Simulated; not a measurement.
`BSC` + `CBS` → `BCBS` + CH₃SH at 298.15 K and 1 bar (formal exchange of groups at a B–S bond).

Program: an electronic-structure code. Geometries: PBE0-D4/def2-TZVP. ΔE: electronic, gas phase. CBS: MP2 limit from def2 TZ/QZ plus the TZ coupled-cluster correction, frozen cores. This one scheme is used for every species. One conformer a species, not always the lowest.

| species | CCSD(T)/CBS energy (Eh) | H − E (kJ/mol) | S (J/(mol·K)) |
| --- | --- | --- | --- |
| `BSC` | -463.64092 | 171.9 | 287.7 |
| `CBS` | -463.66090 | 169.8 | 285.8 |
| `BCBS` | -489.03837 | 203.2 | 323.9 |
| CH₃SH | -438.22835 | 133.0 | 253.2 |

H − E and S are ideal-gas, rigid-rotor, harmonic terms from PBE0-D4/def2-TZVP, for one conformer and one mirror image of each species. 1 Eh = 2625.50 kJ/mol, R = 8.31446 J/(mol·K).

**Question.** By hand: ΔE, ΔH, ΔS and ΔG.

**Answer.** ΔE = (-489.03837) + (-438.22835) − (-463.64092) − (-463.66090) = 0.03510 Eh = 92.2 kJ/mol. Δ(H − E) = 203.2 + 133.0 − 171.9 − 169.8 = -5.5, so ΔH = 86.7 kJ/mol. ΔS = 323.9 + 253.2 − 287.7 − 285.8 = 3.6 J/(mol·K). ΔG = 86.7 − 298.15 × (3.6)/1000 = 85.6 kJ/mol.

**Question.** By hand: the equilibrium constant, and the temperature at which ΔG would vanish if ΔH and ΔS stayed fixed.

**Answer.** log₁₀ K = −ΔG/(RT ln 10) = -15.0. ΔG = 0 at ΔH/ΔS = 24083 K, far beyond where these terms or the molecules hold.

The number of gas molecules stays the same, so ΔS is small and ΔH decides. A doubt of 5 kJ/mol in ΔE shifts log₁₀ K by 0.9 here. Other conformers and mirror images would add mixing entropy, several J/(mol·K) or more a flexible species. Modes under 60 cm⁻¹, often nearly free rotors, make the harmonic entropy too high. These are equilibria of isolated gas molecules and say nothing of rates. Largest T1 diagnostic: 0.014 (customary marks: 0.02 for closed shells, 0.045 for open ones).

Wall times of runs on species here (6 to 10 atoms): PBE0-D4/def2-TZVP relaxation (4 runs), 2.7 s to 5.3 min each; PBE0-D4/def2-TZVP vibrational analysis (4 runs), 7.5 s to 5.5 min each. They ran on 2 to 4 threads of Intel Xeon 6975P-C or Intel Xeon at 2.5 GHz (where recorded). Some hosts were shared, and the program was a development build.
